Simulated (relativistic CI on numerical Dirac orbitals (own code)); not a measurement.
Computed by Dirac-Coulomb-Breit CI, orbitals from a KLI potential per configuration, model QED (radiative potential, 1s self-energy scaled to tabulated hydrogen-like ionisation energies), unscaled Slater integrals (own radial code, finite nucleus).

Configurations in the expansion (outside the closed core [Ne]): 3s²3p², 3s²3p3d, 3s3p³, 3s²3d², 3p⁴, 3s3p²3d, 3p²3d², 3s3p3d², 3p³3d, 3s²3d4s, 3s²3d4p, 3s²3p4s, 3s3p3d4s, 3s²3p4p, 3p³4s, 3s3p3d4p, 3s²3p4d, 3p³4p, 3s²3p4f, 3s3p²4s, 3p²3d4s, 3p²3d4p, 3s3p²4p, 3s3p²4d, 3s3p²4f, 3s²4s², 3s²3p5s, 3s²4s4p, 3s²3p5p, 3s²3p5d, 3s²3p5f, 3s²4p², 3s²3p5g, 3s3p4s², 3s3p4s4p, 3s3p²5s. Levels of other configurations are missing.

At this charge energies of transitions that change n are usually good to better than 1 %, and those within a shell (Δn = 0) to a few per cent.

Outline of the computed level scheme of Bk LXXXIV. Lowest level of each configuration: 3s²3p² ³P0 at 0.00 eV; 3s3p³ ³P°2 at 1625.38 eV; 3s²3p3d ³F°2 at 1665.66 eV; 3s3p²3d ³D1 at 1942.26 eV; 3p⁴ ³P2 at 3300.35 eV.

Some strong electric-dipole decays among the lowest 45 levels: 3s²3p3d ³D°1 → 3s²3p² ³P0 (6.3e+13 s⁻¹); 3s3p²3d ³D1 → 3s3p³ ¹P°1 (6.1e+13 s⁻¹); 3s²3p3d ³P°1 → 3s²3p² ³P1 (5.4e+13 s⁻¹); 3s3p³ ¹D°2 → 3s²3p² ¹D2 (5.3e+13 s⁻¹); 3s²3p3d ³P°0 → 3s²3p² ³P1 (4.4e+13 s⁻¹); 3s3p²3d ³P0 → 3s3p³ ¹P°1 (4.1e+13 s⁻¹); 3s3p²3d ³D2 → 3s3p³ ³P°2 (3.8e+13 s⁻¹); 3s3p³ ³P°1 → 3s²3p² ¹D2 (3.3e+13 s⁻¹).

LS names give the leading component of a level, which can be under half, so a name can repeat, a term be missing and a line seem to break the LS rules.

The run behind this took 4.4 s of wall time on one thread (processor not recorded).
